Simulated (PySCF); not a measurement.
Here is a job for PySCF.
```python
from pyscf import gto, scf, dft

mol = gto.M(
    atom='''
Si    0.01770168   -0.01016261    0.30255016
Cl   -1.27526529   -1.48167714   -0.09388585
Cl   -0.65572490    1.84395460   -0.01842661
Cl    1.91024453   -0.35036729   -0.24226395
H     0.10485246   -0.06019626    1.79209681
''',
    basis='aug-cc-pvdz',
    charge=1,
    spin=1,
    verbose=3,
)

mf = dft.UKS(mol)
mf.xc = 'b3lyp'
mf.kernel()
```

Problem. What does this run give for the HOMO energy, nuclear repulsion energy, total energy?

Solution. 
The HOMO energy is -14.95 eV and the nuclear repulsion energy is 339.4708 Eh. The total energy is -1670.4957 Eh.

These values belong to the state on which the SCF converged, which isn't shown to be the lowest.
